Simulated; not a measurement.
PBE against PBE0 for HfCl3(OH), multiplicity 1. Each level is taken at its own relaxed geometries (where no basis is named, def2-TZVP with def2 ECPs; DFT functionals carry a dispersion term only where D3 is named).

The structure compared is the lowest at PBE0 among those that both levels reach and that pass the checks made (modes over 15 cm⁻¹, clear bonding, no singlet with degenerate open orbitals and, where defined, T1 under 0.022 for singlets or 0.03 for open shells and <S²> within 0.1 of the pure value). Its geometry at PBE0:

```xyz
6

Hf     0.0000     0.3446    -0.2079
Cl     1.9129     0.4302    -1.5501
Cl     0.0000     2.1437     1.2859
Cl    -1.9129     0.4302    -1.5501
O      0.0000    -1.2663     0.7653
H      0.0000    -2.0825     1.2569
```
Charge 0, spin multiplicity 1.

```csv
quantity,PBE,PBE0,PBE − PBE0
mean Cl–Hf bond (Å),2.349,2.338,+0.011
mean O–H bond (Å),0.963,0.953,+0.010
mean O–Hf bond (Å),1.896,1.882,+0.014
highest mode (cm⁻¹),3857,4003,-146
harmonic zero-point energy (kcal/mol),9.49,9.96,-0.47
```

The ab initio and DFT runs are restricted. Only some starts were tried; other isomers or loose complexes may lie lower. Modes are matched by rank, not by symmetry. 

PBE0 is itself an approximate functional, so these are differences between two approximations. Differences are taken before rounding.
Like structures have the same bonds, angles within 12° and torsions within 30°; open shells and d-metal species must also agree within 0.045 Å and 12 % in the top mode, and such a diatomic may not be both longer by over 0.015 Å and stiffer by over 3 % at one level, to screen out the grossest mismatches of electronic state.
Spin–orbit coupling is left out, which matters for heavy atoms.
Bonds are judged by distance (1.2 times the sum of covalent radii, 1.32 for bridging hydrogen, 1.5 where pieces are held stiffly; atoms across a flat four-ring of two O, N, S or halogen bridges, and doubly bridged s-block atoms, are not joined).
